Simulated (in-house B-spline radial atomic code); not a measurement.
The outermost shell (largest non-relativistic mean radius) with and without relativity; Dirac values are averaged over j. Computed with a B-spline radial code for spherical atoms: non-relativistic Hartree-Fock and Dirac-Hartree-Fock, averages of the configuration (point nuclei without relativity, finite nuclei with it).

| ion | configuration | outermost shell | radius non-relativistic (bohr) | radius Dirac (bohr) | radius change (%) | level non-relativistic (eV) | level Dirac (eV) | spin-orbit splitting (eV) |
| --- | --- | --- | --- | --- | --- | --- | --- | --- |
| Be3+ | 1s1 | 1s | 0.375 | 0.37489 | -0.028402 | -217.691 | -217.74 | - |
| S3+ | [Ne] 3s2 3p1 | 3p | 1.6747 | 1.6739 | -0.051962 | -46.714 | -46.713 | 0.12501 |
| Sr3+ | [Ar] 3d10 4s2 4p5 | ? | ? | ? | ? | ? | ? | ? |
| I3+ | [Kr] 4d10 5s2 5p2 | 5p | 2.1599 | 2.1349 | -1.1599 | -38.745 | -39.026 | 1.414 |
| Nd3+ | [Xe] 4f3 | ? | ? | ? | ? | ? | ? | ? |
| Sm3+ | [Xe] 4f5 | 5p | 1.6298 | 1.5945 | -2.1695 | -55.089 | -56.225 | 4.1548 |
| Np3+ | [Rn] 5f4 | 6p | 1.8392 | 1.7413 | -5.3266 | -49.872 | -53.16 | 10.803 |
| Es3+ | [Rn] 5f10 | 6p | 1.6844 | 1.5626 | -7.2324 | -54.608 | -60.264 | 16.274 |

Question: Fill in the row of Sr3+.

Answer: outermost shell: 4p; radius non-relativistic (bohr): 1.5082; radius Dirac (bohr): 1.4998; radius change (%): -0.56006; level non-relativistic (eV): -56.743; level Dirac (eV): -56.922; spin-orbit splitting (eV): 1.3422.

Question: Fill in the row of Nd3+.

Answer: outermost shell: 5p; radius non-relativistic (bohr): 1.6865; radius Dirac (bohr): 1.6554; radius change (%): -1.8403; level non-relativistic (eV): -53.213; level Dirac (eV): -54.078; spin-orbit splitting (eV): 3.592.

Question: Which member changes most?

Answer: Einsteinium (Es3+): its 6p shell contracts by 7.2 %.

Timing: 16 timed runs behind this needed 0.01 to 1.9 s of wall time each (median 0.15 s), on one thread (processor not recorded).
